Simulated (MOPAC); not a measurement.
Input file for MOPAC: PM3 on AsF, 2S+1 = 3, a spin state set in the input, which need not be the lowest, a point of a bond scan (R = 1.703 Å).

```
PM3 1SCF PRECISE CHARGE=0 UHF MS=1 THREADS=1
AsF

F      0.00000000 1     0.00000000 1     0.00000000 1
As     0.00000000 1     0.00000000 1     1.70292500 1
```

The log:

```
*******************************************************************************
 **                                                                           **
 **                              MOPAC v23.2.5                                **
 **                                                                           **
 *******************************************************************************
 ** MOPAC's Digital Object Identifier: https://doi.org/10.5281/zenodo.6511958 **
 **                                                                           **
 ** Please cite the open-source release paper for use of this MOPAC version:  **
 ** J. E. Moussa and J. J. P. Stewart (2026)                                  **
 ** MOPAC: An open-source semiempirical molecular orbital program             **
 ** J. Open Source Softw., 11(119), 8025, https://doi.org/10.21105/joss.08025 **
 *******************************************************************************

                              PM3 CALCULATION RESULTS

 *******************************************************************************
 *  PM3        - The PM3 Hamiltonian to be used
 *  UHF        - UNRESTRICTED HARTREE-FOCK CALCULATION
 *
 *
 *
 *                 CHARGE ON SYSTEM = 0
 *
 *
 *
 *  MS=        - IN MECI, MAGNETIC COMPONENT OF SPIN =  1.0
 *  PRECISE    - TIGHTER CRITERIA TO BE USED
 *  1SCF       - DO 1 SCF AND THEN STOP
 *  THREADS=1  - MULTI-THREADING NOT USED
 *  T=         - A TIME OF 172800.0 SECONDS REQUESTED
 *  DUMP=N     - RESTART FILE WRITTEN EVERY 7200.0 SECONDS REQUESTED
 *******************************************************************************
PM3 1SCF PRECISE CHARGE=0 UHF MS=1 THREADS=1
 AsF

   ATOM   CHEMICAL          X               Y               Z
  NUMBER   SYMBOL      (ANGSTROMS)     (ANGSTROMS)     (ANGSTROMS)

     1       F          0.00000000  *   0.00000000  *   0.00000000  *
     2      As          0.00000000  *   0.00000000  *   1.70292500  *



          CARTESIAN COORDINATES

    NO.       ATOM           X           Y           Z

     1         F          0.0000      0.0000      0.0000
     2        As          0.0000      0.0000      1.7029

  F: (PM3): J. J. P. STEWART, J. COMP. CHEM. 10, 209 (1989).
 As: (PM3): J. J. P. STEWART, J. COMP. CHEM. 12, 320-341 (1991).

           Empirical Formula: F As  =     2 atoms



      MOLECULAR POINT GROUP   :   C*v


          UHF CALCULATION, NO. OF ALPHA ELECTRONS =    7
                           NO. OF BETA  ELECTRONS =    5

 -------------------------------------------------------------------------------
 PM3 1SCF PRECISE CHARGE=0 UHF MS=1 THREADS=1
 AsF



     1SCF WAS SPECIFIED, SO BFGS WAS NOT USED
     SCF FIELD WAS ACHIEVED


                              PM3 CALCULATION
                                                       MOPAC v23.2.5 Linux




          FINAL HEAT OF FORMATION =        -21.70540 KCAL/MOL =     -90.81540 KJ/MOL


          COSMO AREA              =         71.83 SQUARE ANGSTROMS
          COSMO VOLUME            =         55.24 CUBIC ANGSTROMS

          IONIZATION POTENTIAL    =         10.115452 EV
          ALPHA SOMO LUMO (EV)    =        -10.115  0.627
          BETA  SOMO LUMO (EV)    =        -12.331 -2.054
          NO. OF ALPHA ELECTRONS  =          7
          NO. OF BETA  ELECTRONS  =          5
          MOLECULAR WEIGHT        =         93.9200         POINT GROUP:  C*v

          MOLECULAR DIMENSIONS (Angstroms)

            Atom       Atom       Distance
           As     2    F     1     1.70293
           As     2    F     1     0.00000
            F     1   As     2     0.00000


          SCF CALCULATIONS        =          1





   ATOM   CHEMICAL          X               Y               Z
  NUMBER   SYMBOL      (ANGSTROMS)     (ANGSTROMS)     (ANGSTROMS)

     1       F          0.00000000  *   0.00000000  *   0.00000000  *
     2      As          0.00000000  *   0.00000000  *   1.70292500  *

                             CARTESIAN COORDINATES

   1    F        0.000000000     0.000000000     0.000000000
   2   As        0.000000000     0.000000000     1.702925000


           Empirical Formula: F As  =     2 atoms



      MOLECULAR POINT GROUP   :   C*v


          ALPHA EIGENVALUES
 -22.91329 -18.49420 -16.77019 -16.77019 -14.21381 -10.11545 -10.11545   0.62696


           BETA EIGENVALUES
 -21.96634 -17.67068 -16.02761 -16.02761 -12.33138  -2.05384  -2.05384   0.89576


              NET ATOMIC CHARGES AND DIPOLE CONTRIBUTIONS

  ATOM NO.   TYPE          CHARGE      No. of ELECS.   s-Pop       p-Pop
    1          F          -0.262052        7.2621     1.68387     5.57818
    2         As           0.262052        4.7379     1.96229     2.77566
 DIPOLE           X         Y         Z       TOTAL
 POINT-CHG.     0.000     0.000     2.143     2.143
 HYBRID        -0.000    -0.000    -0.605     0.605
 SUM           -0.000    -0.000     1.538     1.538


          ATOMIC ORBITAL ELECTRON POPULATIONS

     Atom    s        px        py        pz
    1  F   1.68387   1.93373   1.93373   1.71072
    2 As   1.96229   1.06627   1.06627   0.64311


                    (SZ)    =    1.000000
                    (S**2)  =    2.004057


          ATOMIC ORBITAL SPIN POPULATIONS

    Atom   Total    s     px     py     pz
         Atomic
    1  F  0.1509  0.005  0.066  0.066  0.013
    2 As  1.8491  0.015  0.934  0.934 -0.034

 **********************
 *                    *
 * JOB ENDED NORMALLY *
 *                    *
 **********************




 == MOPAC DONE ==
```

The run finished.

Cost: very roughly 0.05 core-seconds.
